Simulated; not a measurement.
Values are calculated unless marked as measured or tabulated.
Excited configurations of Rn61+: one electron is placed in a higher orbital outside [Ar] 3d6. The ground configuration is [Ar] 3d7. Level of theory: Dirac Kohn-Sham, PBE, spin-unpolarised, spherical densities, point nucleus; open shells fill j = l - 1/2 first (a radial shooting solver on a logarithmic mesh with Libxc functionals). Excitation = E - E(ground); binding = E(ion) - E, where the ion is the core of charge +62; n* = 62/sqrt(2 binding) in atomic units. These energies are relativistic, and a one-electron ion of charge +62 with no core already has n* below n in this formula (Dirac formula, point nucleus: 4s1/2 3.911, 4p1/2 3.911, 4d3/2 3.968, 5s1/2 4.907, 6s1/2 5.905, 6d3/2 5.961, 7s1/2 6.903, 7d3/2 6.959, 7f5/2 6.977). The quantum defect is therefore taken as that value minus n*, so that it holds no relativistic shift of the bare ion.

outer orbital,excitation (eV),binding (eV),n*,quantum defect,<r> (bohr)
4s1/2,2471.0,4174.8,3.539,0.372,0.3038
4p1/2,2590.2,4055.6,3.591,0.320,0.2973
4d3/2,3011.4,3634.3,3.794,0.174,0.3004
5s1/2,4106.7,2539.0,4.539,0.369,0.4989
6s1/2,4939.2,1706.6,5.536,0.369,0.7416
6d3/2,5086.0,1559.8,5.791,0.171,0.7630
7s1/2,5420.1,1225.7,6.532,0.371,1.033
7d3/2,5510.3,1135.5,6.787,0.173,1.066
7f5/2,5545.9,1099.9,6.896,0.081,1.053

The Delta-SCF ionisation energy is 6645.8 eV (NIST Atomic Spectra Database: 6646 eV, theoretical). Self-interaction in the functional shifts the binding energies and quantum defects, so they are the method's values and not measured ones. Spin polarisation and multiplet splitting are left out, so open shells lie too high by an amount that depends on their filling.

Beside tabulated values, note that spin-unpolarised runs miss the spin-polarisation part of the exchange energy of open shells.

Timing: 11 timed runs behind this took 0.1 to 0.13 s of wall time each (median 0.11 s), on one thread (processor not recorded).
